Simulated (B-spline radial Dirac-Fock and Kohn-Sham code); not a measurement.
How the binding energies of Cm³²⁺ add up

System: the Cm³²⁺ ion, [Kr] 4d10 4f14 5s2 5p2; nuclear rms radius 5.8153 fm (A = 247).

Model: Dirac-Fock ΔSCF + Breit + QED. Program: a radial atomic solver. Correlation and solid-state effects are left out. Energies are counted from the vacuum level.

All terms are in eV, carry their sign (relaxation lowers the binding energy) and add up to the binding energy; ⟨r⟩ is the mean radius of the orbital in the initial state.

```
  subshell  −ε (Koopmans)  relaxation    Breit      QED  binding energy  ⟨r⟩ (bohr)
    K (1s)       130181.2      -91.48  -557.33  -298.50        129233.9       0.013
   L1 (2s)        25693.3      -48.67   -71.03   -50.85         25522.8       0.053
L2 (2p1/2)        24822.7      -54.68  -117.42    -5.08         24645.6       0.043
L3 (2p3/2)        20075.3      -47.89   -60.64    -6.91         19959.9       0.053
   M1 (3s)         7359.9      -22.19   -14.73   -11.99          7311.0       0.138
M2 (3p1/2)         6963.8      -23.81   -24.51    -1.58          6913.9       0.129
M3 (3p3/2)         5843.7      -20.30   -11.99    -1.91          5809.5       0.148
M4 (3d3/2)         5228.9      -23.85   -10.92     0.78          5194.9       0.128
M5 (3d5/2)         5008.5      -22.71    -7.38     0.25          4978.7       0.133
   N1 (4s)         2632.8       -5.44    -3.89    -3.29          2620.1       0.296
N2 (4p1/2)         2449.4       -5.71    -6.36    -0.37          2436.9       0.294
N3 (4p3/2)         2142.1       -4.31    -2.88    -0.48          2134.5       0.329
N4 (4d3/2)         1853.0       -4.70    -2.32     0.23          1846.2       0.322
N5 (4d5/2)         1796.3       -4.29    -1.43     0.09          1790.6       0.332
N6 (4f5/2)         1418.5       -5.18    -0.60     0.22          1412.9       0.314
N7 (4f7/2)         1403.1       -4.95    -0.19     0.16          1398.1       0.318
   O1 (5s)         1218.7       -0.59    -1.28    -1.04          1215.8       0.572
 O2,3 (5p)         1080.0       -0.46    -1.28    -0.14          1078.1       0.634
```

For the deepest level, K (1s), the Breit terms make up -0.431 % of the binding energy, QED -0.231 % and orbital relaxation -0.071 %.

Spin-orbit splittings: 2p 4685.7 eV, 3p 1104.4 eV, 3d 216.2 eV, 4p 302.5 eV, 4d 55.57 eV, 4f 14.81 eV.

Going to the tabulated ground configuration of the next ion removes an electron from O2,3 (5p), computed at 1078.1 eV. NIST lists 1140 ± 60 eV as the ionisation energy of this species (theoretical), +61.87 eV from the computed value. Where a p, d or f shell is open in either ion the computed value averages over both j values and all terms, while the table refers to the lowest levels; that difference holds spin-orbit splitting (largest in heavy or highly charged ions), term energies where several electrons share open shells, and correlation, and it can reach 10 % or more.
